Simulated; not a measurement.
Neutral roentgenium: order these configurations by energy. Method: scalar-relativistic Kohn-Sham, r2SCAN, spin-polarised, spherical densities, finite nucleus; meta-GGA in the generalised Kohn-Sham scheme; Fermi nuclear charge, rms radius of each element as measured or else 0.836 A^(1/3) + 0.57 fm; computed with a radial shooting solver on a logarithmic mesh with Libxc functionals. Open shells are filled with parallel spins first. [Rn] 5f14 6d10 7p1; [Rn] 5f14 6d10 7s1; [Rn] 5f14 6d8 7s2 7p1; [Rn] 5f14 6d9 7s1 7p1; [Rn] 5f14 6d9 7s2.

Answer. From the lowest, in eV above it: [Rn] 5f14 6d9 7s2 0.000; [Rn] 5f14 6d10 7s1 1.602; [Rn] 5f14 6d8 7s2 7p1 7.218; [Rn] 5f14 6d9 7s1 7p1 7.779; [Rn] 5f14 6d10 7p1 10.005.

Cost: 5 timed runs behind this took 0.42 to 5.6 s of wall time each (median 0.43 s), on one thread (processor not recorded).
